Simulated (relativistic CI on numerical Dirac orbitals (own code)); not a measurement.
## Level scheme of Rg35+

Calculated at this level of theory: Dirac-Coulomb-Breit CI, orbitals from a KLI potential per configuration, model QED, unscaled Slater integrals (own radial code, finite nucleus).

Configurations in the expansion (outside the closed core [Kr] 4d10): 4f14 5s2 5p6 5d8, 4f14 5s2 5p6 5d7 5f, 4f14 5s2 5p5 5d9, 4f14 5s2 5p6 5d7 6s, 4f14 5s2 5p6 5d7 5g, 4f14 5s2 5p5 5d8 5f, 4f14 5s 5p6 5d9, 4f14 5s2 5p6 5d6 5f 6s, 4f14 5s2 5p6 5d7 6p, 4f14 5s2 5p5 5d8 5g, 4f14 5s 5p6 5d8 5f, 4f14 5s2 5p6 5d6 6s 6p, 4f14 5s2 5p6 5d7 6d, 4f14 5s2 5p5 5d8 6s, 4f14 5s2 5p6 5d7 6f, 4f14 5s2 5p6 5d7 7p, 4f14 5s 5p6 5d7 5f 6s, 4f14 5s2 5p5 5d8 6d, 4f14 5s2 5p6 5d7 7f, 4f13 5s2 5p6 5d9, 4f14 5s2 5p6 5d7 8p, 4f14 5s2 5p5 5d8 7s, 4f14 5s 5p6 5d8 6p, 4f14 5p6 5d9 5f, 4f14 5s2 5p6 5d6 6s2, 4f14 5s2 5p6 5d5 5f 6s2, 4f14 5s2 5p6 5d5 5g 6s2, 4f14 5s2 5p5 5d6 5f 6s2, 4f14 5p6 5d10, 4f14 5p5 5d10 5f. Double excitations out of closed p, d and f shells are left out; levels of such configurations are missing from the list, as are those of other unlisted configurations, and high levels can miss mixing partners. These lack a partner that the ground configuration has and come out too high: 4f14 5s2 5p5 5d8 5g, 4f14 5s2 5p5 5d8 6s, 4f14 5s2 5p5 5d8 6d, 4f14 5s2 5p5 5d8 7s.

The lowest level is 4f14 5s2 5p6 5d8 3F_4, with 84 % of that term; Hund's rules for 4f14 5s2 5p6 5d8 give 3F with J = 4, in agreement.

```csv
No.,Configuration,Term,J,E (cm⁻¹),%,Landé g,Lifetime (s),jj configuration (%)
1,4f14 5s2 5p6 5d8,3F,4,0,84,1.208,,5d5/2^4 (99)
2,4f14 5s2 5p6 5d8,1D,2,23073,48,1.186,6.64e+01,5d5/2^4 (99)
3,4f14 5s2 5p6 5d8,1S,0,81893,51,,1.47e-01,5d5/2^4 (99)
4,4f14 5s2 5p6 5d8,3F,3,281314,100,1.079,1.92e-06,5d3/2^3 5d5/2^5 (100)
5,4f14 5s2 5p6 5d8,3P,2,305709,50,1.152,3.35e-06,5d3/2^3 5d5/2^5 (99)
6,4f14 5s2 5p6 5d8,3P,1,315623,99,1.497,2.84e-06,5d3/2^3 5d5/2^5 (99)
7,4f14 5s2 5p6 5d8,1G,4,319475,84,1.035,6.93e-06,5d3/2^3 5d5/2^5 (99)
8,4f14 5s2 5p6 5d8,3F,2,582675,62,0.817,1.24e-06,5d3/2^2 5d5/2^6 (99)
9,4f14 5s2 5p6 5d8,3P,0,649126,51,,9.69e-07,5d3/2^2 5d5/2^6 (99)
10,4f14 5s2 5p6 5d7 5f,3G°,4,1587057,26,1.138,8.37e-10,5d5/2^3 5f5/2 (93)
11,4f14 5s2 5p6 5d7 5f,3D°,3,1588354,21,1.273,2.18e-10,5d5/2^3 5f5/2 (74)
12,4f14 5s2 5p5 5d9,1D°,2,1595659,19,1.208,1.50e-10,5d5/2^3 5f5/2 (59)
13,4f14 5s2 5p6 5d7 5f,5G°,5,1596435,29,1.171,1.06e-07,5d5/2^3 5f5/2 (92)
14,4f14 5s2 5p6 5d7 5f,3P°,2,1606772,18,1.348,8.56e-10,5d5/2^3 5f5/2 (92)
15,4f14 5s2 5p6 5d7 5f,3H°,6,1612727,23,1.137,1.94e-04,5d5/2^3 5f5/2 (93)
16,4f14 5s2 5p5 5d9,3F°,4,1614696,80,1.228,5.54e-11,5p3/2^3 5d5/2^5 (80)
17,4f14 5s2 5p6 5d7 5f,3I°,7,1617094,32,1.094,2.10e-02,5d5/2^3 5f5/2 (97)
18,4f14 5s2 5p6 5d7 5f,3D°,1,1618415,55,0.765,6.20e-10,5d5/2^3 5f5/2 (91)
19,4f14 5s2 5p6 5d7 5f,3F°,2,1627270,23,1.090,4.02e-11,5d5/2^3 5f5/2 (42)
20,4f14 5s2 5p6 5d7 5f,3G°,4,1629754,30,1.053,2.35e-09,5d5/2^3 5f5/2 (93)
21,4f14 5s2 5p6 5d7 5f,3G°,3,1636813,29,1.019,2.33e-10,5d5/2^3 5f5/2 (89)
22,4f14 5s2 5p5 5d9,3D°,3,1645855,24,1.162,3.33e-11,5d5/2^3 5f7/2 (43)
23,4f14 5s2 5p6 5d7 5f,3P°,0,1650642,60,,4.16e-09,5d5/2^3 5f5/2 (98)
24,4f14 5s2 5p6 5d7 5f,3H°,6,1668852,45,1.162,1.01e-05,5d5/2^3 5f7/2 (93)
25,4f14 5s2 5p6 5d7 5f,3F°,3,1669039,33,1.060,2.70e-10,5d5/2^3 5f5/2 (93)
26,4f14 5s2 5p6 5d7 5f,3H°,5,1670843,22,1.080,4.05e-09,5d5/2^3 5f5/2 (83)
27,4f14 5s2 5p6 5d7 5f,5I°,8,1673078,54,1.181,4.34e-04,5d5/2^3 5f7/2 (99)
28,4f14 5s2 5p6 5d7 5f,3P°,1,1673134,31,0.997,2.57e-10,5d5/2^3 5f5/2 (86)
29,4f14 5s2 5p6 5d7 5f,3G°,4,1681277,30,1.064,1.28e-09,5d5/2^3 5f5/2 (87)
30,4f14 5s2 5p6 5d7 5f,3D°,2,1682301,31,1.028,1.06e-10,5d5/2^3 5f5/2 (84)
```

Energies count from the lowest computed level; ° marks odd parity; lifetimes are radiative, by E1, M1, E2, M2, E3 decay to levels of this space only. Filled j subshells are mostly left out of the jj labels.

The mean weight of the leading LS term, summed over parents, in these 30 levels is 45 %, and that of the leading jj configuration (from the same eigenvectors) 88 %, so jj coupling describes them better and the LS labels are nominal.

At this charge energies of transitions that change n are usually good to better than 1 %, and those within a shell (Δn = 0) to a few per cent. Terms inside the open d or f shell come out 10 to 20 % too wide with unscaled integrals.

LS names give the leading component of a level, which can be under half, so a name can repeat, a term be missing and a line seem to break the LS rules.

The calculation behind this took 18 s of wall time on one thread of Arm Neoverse N1. The host was shared, so the time is rough.
